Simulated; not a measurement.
Results of a calculation; reference values are marked as such.
All-electron atom: Cr3+ in [Ar] 3d3. Level of theory: non-relativistic Kohn-Sham, r2SCAN, spin-polarised, spherical densities, point nucleus; open shells are filled with parallel spins first; meta-GGA in the generalised Kohn-Sham scheme (a radial shooting solver on a logarithmic mesh with Libxc functionals).

Unscreened Slater integrals over Kohn-Sham orbitals (cm^-1). They are taken over the spin-up orbitals.

integral    value
F0(3d,3d)  185140
F2(3d,3d)   87544
F4(3d,3d)   54852
F0(3d,3p)  196600
F2(3d,3p)   94525
G1(3d,3p)  117250
G3(3d,3p)   71486
F0(3d,3s)  200860
G2(3d,3s)   89559
F0(3d,2p)  254760
F2(3d,2p)   47540
G1(3d,2p)   34360
G3(3d,2p)   19468
F0(3p,3p)  210970
F2(3p,3p)  106330
F0(3p,3s)  215760
G1(3p,3s)  143680
F0(3p,2p)  285910
F2(3p,2p)   56246
G0(3p,2p)   21948
G2(3p,2p)   22870
F0(3s,3s)  221000
F0(3s,2p)  293580
G1(3s,2p)   23930
F0(2p,2p)  768300
F2(2p,2p)  361630

Derived for the open shells (J is the average intra-shell exchange parameter used in DFT+U). 3d: Racah B = F2/49 - 5 F4/441 = 1165 cm^-1, C = 35 F4/441 = 4353 cm^-1, C/B = 3.74, F4/F2 = 0.627, J = (F2 + F4)/14 = 10170 cm^-1.

Run time: the run behind this needed 0.21 s of wall time on one thread (processor not recorded).
